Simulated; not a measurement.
disiloxane (H6OSi2), singlet, geometry from GFN2-xTB; CCSD/STO-3G.

Starting point, a job that works:

The input:
Input:
```yaml
crystal:
  periodic: [false, false, false]
  atoms:
    - {symbol: Si, position_ang: [1.58554558, -0.29465325, 0.09305373]}
    - {symbol: O, position_ang: [-0.00374610, -0.02898376, -0.03187953]}
    - {symbol: Si, position_ang: [-1.58414102, 0.30551525, -0.08108531]}
    - {symbol: H, position_ang: [1.99636140, -0.92391127, -1.16028168]}
    - {symbol: H, position_ang: [2.22242187, 1.00620543, 0.29041493]}
    - {symbol: H, position_ang: [1.77723671, -1.17669751, 1.24269936]}
    - {symbol: H, position_ang: [-2.21375802, -0.47470673, 0.98249776]}
    - {symbol: H, position_ang: [-2.04757203, -0.09473461, -1.40797725]}
    - {symbol: H, position_ang: [-1.72438507, 1.74364671, 0.14012516]}
basis:
  gaussian:
    orbitals: STO-3G
magnetization: {spin_polarized: false}
correlation: {method: ccsd}
```

It converges to -648.70557 Eh.

Edit:
```diff
     orbitals: STO-3G
-magnetization: {spin_polarized: false}
+total_charge: 1
 correlation: {method: ccsd}
```

Q: What does the program do after this edit?

A: The charge was typed as 1. The run ends without an error, but with the wrong result: -648.50661 Eh against -648.70557 Eh for the correct input (124.8 kcal/mol). Signs: <S^2> 0.75 in place of 0.00.

Edit:
```diff
   gaussian:
-    orbitals: STO-3G
+    orbital: STO-3G
 magnetization: {spin_polarized: false}
```

Q: What happens when this is run?

A: A key is misspelt. The program stops before any SCF cycle: `Error: YAML parse error: error: line 15 column 5: unknown field 'orbital', expected one of orbitals, fitting, final_grid, nuclear_model, ghost_atoms, point_charges, symmetry_tolerance_ang, pivot_positions_ang, initial_orbitals, maximum_overlap, occupation`.

Edit:
```diff
 magnetization: {spin_polarized: false}
-correlation: {method: ccsd}
+correlation: {method: ccsdt_}
```

Q: What happens when this is run?

A: The method is typed in another program's spelling. The program stops before any SCF cycle: `Error: YAML parse error: error: line 17 column 23: unknown variant 'ccsdt_', expected one of mp2, rpa, ccsd, ccsd_t, bccd, bccd_t, ccsdt, ccsdt_q, ccsdt_q_b, ccsdtq, fci, sc_nevpt2, fic_nevpt4_sd, fic_mrcisd_q, fic_mrcisd_q_relaxed`.

Edit:
```diff
     orbitals: STO-3G
-magnetization: {spin_polarized: false}
+magnetization: {spin_polarized: true, initial_magnetization: 2}
 correlation: {method: ccsd}
```

Q: What happens when this is run?

A: 2 unpaired electrons were typed, another state of the same parity. The run ends without an error, but with the wrong result: -648.39832 Eh against -648.70557 Eh for the correct input (192.8 kcal/mol). Signs: <S^2> 2.00 in place of 0.00.
